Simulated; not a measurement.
Bi, configuration [Hg] 6p3.

Method: scalar-relativistic Kohn-Sham, SCAN, spin-polarised, spherical densities, finite nucleus; open shells are filled with parallel spins first (spin-orbit coupling, left out, can overturn this in heavy ions); meta-GGA in the generalised Kohn-Sham scheme; Fermi nuclear charge, rms radius 5.5211 fm; computed with a radial shooting solver on a logarithmic mesh with Libxc functionals.

Energy parts (hartree):
total: -21527.6335
kinetic: 24401.0634
electron-nucleus: -53797.0966
Hartree: 8264.5478
exchange-correlation: -396.1480

Orbitals (lengths in bohr, moments of r in powers of bohr; <r^-3> diverges for s and p1/2; r(max) is where P^2 peaks; r(90%) holds 90 % of the orbital's charge):
| orbital | occ. | eigenvalue (hartree) | <r> | <r^-3> | r(max) | r(90%) |
|---|---|---|---|---|---|---|
| 1s up | 1 | -3334.030 | 0.01579 | - | 0.009660 | 0.0290 |
| 1s down | 1 | -3334.029 | 0.01579 | - | 0.009660 | 0.0290 |
| 2s up | 1 | -600.1733 | 0.06646 | - | 0.05615 | 0.103 |
| 2s down | 1 | -600.1727 | 0.06646 | - | 0.05615 | 0.103 |
| 2p up | 3 | -513.4005 | 0.06054 | 31050 | 0.04691 | 0.0988 |
| 2p down | 3 | -513.3995 | 0.06054 | 31050 | 0.04691 | 0.0988 |
| 3s up | 1 | -145.3724 | 0.1714 | - | 0.1583 | 0.252 |
| 3s down | 1 | -145.3716 | 0.1714 | - | 0.1583 | 0.252 |
| 3p up | 3 | -120.4490 | 0.1737 | 7243 | 0.1587 | 0.260 |
| 3p down | 3 | -120.4479 | 0.1737 | 7243 | 0.1587 | 0.260 |
| 3d up | 5 | -95.32307 | 0.1576 | 870.1 | 0.1296 | 0.244 |
| 3d down | 5 | -95.32194 | 0.1576 | 870.1 | 0.1296 | 0.244 |
| 4s up | 1 | -33.61370 | 0.3769 | - | 0.3559 | 0.539 |
| 4s down | 1 | -33.61260 | 0.3769 | - | 0.3559 | 0.539 |
| 4p up | 3 | -25.41120 | 0.4021 | 1791 | 0.3757 | 0.582 |
| 4p down | 3 | -25.41022 | 0.4021 | 1791 | 0.3757 | 0.582 |
| 4d up | 5 | -15.98845 | 0.4224 | 191.5 | 0.3814 | 0.628 |
| 4d down | 5 | -15.98698 | 0.4224 | 191.5 | 0.3814 | 0.628 |
| 4f up | 7 | -5.65506 | 0.4411 | 39.32 | 0.3425 | 0.698 |
| 4f down | 7 | -5.65264 | 0.4411 | 39.33 | 0.3425 | 0.698 |
| 5s up | 1 | -5.88889 | 0.8325 | - | 0.7708 | 1.18 |
| 5s down | 1 | -5.88920 | 0.8335 | - | 0.7708 | 1.19 |
| 5p up | 3 | -3.59020 | 0.9483 | 339.8 | 0.8609 | 1.36 |
| 5p down | 3 | -3.59296 | 0.9482 | 339.0 | 0.8618 | 1.36 |
| 5d up | 5 | -1.00900 | 1.241 | 24.14 | 1.028 | 1.87 |
| 5d down | 5 | -0.99997 | 1.228 | 24.54 | 1.028 | 1.85 |
| 6s up | 1 | -0.57375 | 2.217 | - | 1.883 | 3.26 |
| 6s down | 1 | -0.50404 | 2.139 | - | 1.855 | 3.11 |
| 6p up | 3 | -0.20441 | 2.976 | 26.51 | 2.431 | 4.46 |

The highest occupied level is 6p up at -5.562 eV. Summed over all electrons, <r^2> = 73.88 bohr^2, which gives a Langevin (diamagnetic) susceptibility term of -58.5 x 10^-6 cm^3/mol. The electron density at the nucleus is 3.212e+06 e/bohr^3 (large components only). The spin density at the nucleus is -21.91 e/bohr^3 (1s -0.47, 2s 0.19, 3s 0.94, 4s 1.40, 5s 6.83, 6s -30.80). The density falls to 0.001 e/bohr^3 at r = 4.72 bohr. Spin moment in Bohr magnetons: 3. For comparison, the ionisation energy in NIST's Atomic Spectra Database is 7.286 eV (measured). In exact Kohn-Sham theory the highest level is minus the ionisation energy, but local and semilocal functionals leave it too shallow, through self-interaction and a potential that decays too fast; potentials with the right tail come closer.

Empty levels of this run are not shown, since the potential may be unsettled where no density lies.

Cost: the run behind this needed 0.4 s of wall time on one thread (processor not recorded).
